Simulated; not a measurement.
Input file:

```yaml
crystal:
  periodic: [false, false, false]
  atoms:
    - { symbol: Si, position_ang: [0.0, 0.0, 0.0] }
    - { symbol: H, position_ang: [0.0, 0.0, 1.71] }
    - { symbol: H, position_ang: [1.3768, 0.0, -0.4862] }
    - { symbol: H, position_ang: [-0.6877, 1.1914, -0.4862] }
    - { symbol: H, position_ang: [-0.6877, -1.1914, -0.4862] }
    - { symbol: C, position_ang: [0.0, 0.0, 3.12] }
    - { symbol: F, position_ang: [-0.6774, -1.055, 3.564] }
    - { symbol: F, position_ang: [1.2523, -0.0592, 3.564] }
    - { symbol: F, position_ang: [-0.5749, 1.1141, 3.564] }
magnetization:
  spin_polarized: true
  initial_magnetization: 1
basis:
  gaussian: { orbitals: def2-SVP }
hamiltonian:
  xc: r2scan
relax:
  f_tol: 0.15
  max_steps: 25
  restrain:
    - { distance: [1, 5], at: 2.31, k: 30.0 }
    - { distance: [0, 1], at: 1.46, k: 30.0 }
```

Launched with:

```bash
$ dft run input.yaml --threads 4 --pin off --max-ram 5120MiB --backend cpu --events-out ev --progress --plain --runs-dir out
```

Hardware: 4 threads of Arm Neoverse V1 (shared host).

Problem. Roughly how long does this run take, and how much memory?

Solution. 20 s, with a peak of 0.21 GiB, for 6 ionic steps.
